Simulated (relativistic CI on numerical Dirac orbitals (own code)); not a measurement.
A reference radial Dirac CI calculation of Es LXXXIV gave the lowest total energy -24538.49861 Ha in 40 SCF steps, from this input:

```
atom Es  Z=99  charge=83  electrons=16
nucleus A=252  rms_radius_fm=5.8505
hamiltonian dirac-coulomb  breit=on  qed=on  c_scale=1
orbitals kli  potential=per-configuration
slater_scale 1
correlation none
mixing on
grid step=0.0125 r_max=2
scf mixing=0.4 start=green max_iterations=150 tolerance=2e-08 node_fill=0.05
configurations
  [Ne] 3s2 3p4
  [Ne] 3s2 3p3 3d
  [Ne] 3s 3p5
  [Ne] 3s2 3p2 3d2
  [Ne] 3p6
end
```

One setting was then changed, and the output read:

```
SCF 1: [Ne] 3s2 3p4
 iter      energy (Ha)   residual   last orbital (Ha)
    1    -24518.672957   6.07e+00   -530.07338
    2    -24555.758970   3.61e+00   -491.59551
    3    -24575.702448   6.50e-02   -439.26803
    4    -24575.702259   1.53e-02   -439.31236
    5    -24575.704199   2.25e-04   -439.12708
    6    -24575.704189   3.17e-05   -439.13052
    7    -24575.704192   3.50e-07   -439.13011
    8    -24575.704192   1.45e-08   -439.13011
SCF 2: [Ne] 3s2 3p3 3d
 iter      energy (Ha)   residual   last orbital (Ha)
    1    -24479.053865   6.07e+00   -512.08504
    2    -24516.722718   3.61e+00   -470.73884
    3    -24536.960924   6.83e-02   -414.73020
    4    -24536.963028   1.67e-02   -414.79246
    5    -24536.965164   1.99e-04   -414.58748
    6    -24536.965167   3.16e-05   -414.59086
    7    -24536.965169   9.74e-07   -414.59153
    8    -24536.965169   5.39e-09   -414.59151
SCF 3: [Ne] 3s 3p5
 iter      energy (Ha)   residual   last orbital (Ha)
    1    -24468.342434   6.09e+00   -530.07338
    2    -24506.097940   3.62e+00   -491.37495
    3    -24526.363761   6.52e-02   -438.80866
    4    -24526.364754   1.60e-02   -438.86739
    5    -24526.366665   2.25e-04   -438.67318
    6    -24526.366655   3.16e-05   -438.67668
    7    -24526.366657   5.15e-07   -438.67628
    8    -24526.366657   1.49e-08   -438.67627
SCF 4: [Ne] 3s2 3p2 3d2
 iter      energy (Ha)   residual   last orbital (Ha)
    1    -24438.915450   6.09e+00   -512.08504
    2    -24477.212202   3.62e+00   -470.44940
    3    -24497.766191   6.77e-02   -414.11541
    4    -24497.770020   1.66e-02   -414.20178
      ... 4 steps not shown
SCF 5: [Ne] 3p6
 iter      energy (Ha)   residual   last orbital (Ha)
    1    -24416.671787   6.12e+00   -530.07338
    2    -24455.160855   3.63e+00   -491.15748
    3    -24475.782295   6.62e-02   -438.35006
    4    -24475.784427   1.68e-02   -438.42813
    5    -24475.786378   2.51e-04   -438.22116
    6    -24475.786365   3.82e-05   -438.22531
    7    -24475.786367   3.93e-07   -438.22479
    8    -24475.786367   1.74e-08   -438.22479
orbital energies (Ha): 1s -5390.8671  2s -1268.6392  2p1/2 -1240.9648  2p3/2 -1033.3678  3s -505.8079  3p1/2 -495.3320  3p3/2 -439.1301
configuration averages (Ha): Dirac-Coulomb, Breit, QED
  3s2 3p4                     -24575.704192   39.773182   34.600732
  3s2 3p3 3d                  -24536.965169   39.314862   34.487753
  3s 3p5                      -24526.366657   39.864546   34.127503
  3s2 3p2 3d2                 -24497.771954   38.874333   34.374794
  3p6                         -24475.786367   39.979790   33.654402
levels: no., configuration, term, J, E (cm-1), weight
   1 3s2 3p4                3P   2                0.0  0.67
   2 3s2 3p4                1S   0           223940.9  0.66
   3 3s2 3p3 3d             3D*  2          2774537.8  0.33
   4 3s2 3p3 3d             3F*  3          2879793.7  0.27
   5 3s2 3p3 3d             3D*  1          2886528.9  0.36
   6 3s2 3p3 3d             3P*  0          2889149.7  0.65
   7 3s2 3p3 3d             3F*  4          5287416.3  0.52
   8 3s2 3p3 3d             3D*  2          5405131.6  0.34
   9 3s2 3p3 3d             3D*  3          5609121.3  0.47
  10 3s2 3p2 3d2            3F   2          5654084.8  0.41
  11 3s2 3p3 3d             3D*  1          5748648.2  0.31
  12 3s2 3p2 3d2            3P   0          5969103.4  0.59
  13 3s2 3p2 3d2            3F   3          8243572.7  0.34
  14 3s2 3p2 3d2            3P   2          8374390.6  0.23
lowest total energy -24538.498442 Ha
end: converged
```

Which setting was changed?
A. QED terms
B. grid step
C. speed of light
D. Breit term

B. The grid step 0.02.
